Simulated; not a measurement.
The numbers below are computed, except where a source is named.
U, configuration [Rn] 5f3 6d1 7s1 7p1 (not the ground configuration). Level of theory: scalar-relativistic Kohn-Sham, r2SCAN, spin-polarised, spherical densities, finite nucleus; open shells are filled with parallel spins first (spin-orbit coupling, left out, can overturn this in heavy ions); meta-GGA in the generalised Kohn-Sham scheme; Fermi nuclear charge, rms radius 5.8571 fm (a radial shooting solver on a logarithmic mesh with Libxc functionals).

Local quantities along the radius. ELF = 1/(1 + alpha^2) is the electron localisation function; alpha = (tau - tau_W)/tau_unif compares the Pauli kinetic energy density with that of the uniform gas (summed over spins); 4 pi r^2 rho is in e/bohr; s = |grad rho|/(2 (3 pi^2)^(1/3) rho^(4/3)) is the reduced gradient. tau is taken from the large components.

r (bohr)	ELF	alpha	4 pi r^2 rho	s
0.001473	0.999	0.02574	35.91	0.7901
0.002045	0.999	0.03235	52.50	0.7109
0.002839	0.998	0.04371	73.60	0.6645
0.003941	0.996	0.06494	97.37	0.6483
0.005471	0.988	0.1090	119.2	0.6613
0.007656	0.955	0.2158	132.0	0.7019
0.01063	0.811	0.4831	129.9	0.7445
0.01475	0.474	1.053	119.1	0.6944
0.02048	0.339	1.395	120.5	0.4495
0.02843	0.556	0.8931	149.6	0.2822
0.03979	0.744	0.5872	179.9	0.3555
0.05523	0.585	0.8424	164.6	0.4733
0.07667	0.350	1.362	143.0	0.3192
0.1064	0.626	0.7737	169.6	0.2206
0.1489	0.626	0.7726	150.6	0.4288
0.2068	0.305	1.508	105.6	0.2807
0.287	0.676	0.6922	125.2	0.2119
0.3984	0.585	0.8421	85.45	0.5043
0.5531	0.331	1.423	43.01	0.3877
0.774	0.652	0.7308	34.37	0.4086
1.074	0.405	1.211	18.08	0.5833
1.492	0.510	0.9809	10.39	0.5237
2.07	0.541	0.9207	5.186	0.8407
2.874	0.228	1.840	1.723	1.153
4.022	0.420	1.176	0.7919	0.9584
5.583	0.501	0.9984	0.3795	1.467
7.751	0.241	1.772	0.09913	2.996
10.76	0.028	5.887	0.01110	7.742
14.94	0.001	36.72	0.0004295	27.99

On this mesh the ELF has minima near r = 0.020, 0.077, 0.21, 0.55, 1.3, 2.9 bohr, which separate the shells, and maxima near 0.040 (0.74), 0.13 (0.71), 0.34 (0.71), 0.77 (0.65), 1.8 (0.60), 4.7 (0.52).

Self-consistent cycle (total energy in hartree, residual of the potential): 1: -27960.98667, 8e+00; 2: -27963.38168, 5e+00; 3: -27964.39322, 1e+00; 4: -27964.62922, 2e-01; 5: -27964.67696, 2e-02; 6: -27964.68615, 6e-04; 7: -27964.68611, 2e-04; 8: -27964.68615, 2e-05; 9: -27964.68615, 1e-05; 10: -27964.68615, 6e-06.

The calculation behind this needed 0.39 s (wall time) on one thread of Arm Neoverse N1. The host was shared, so the time is rough.
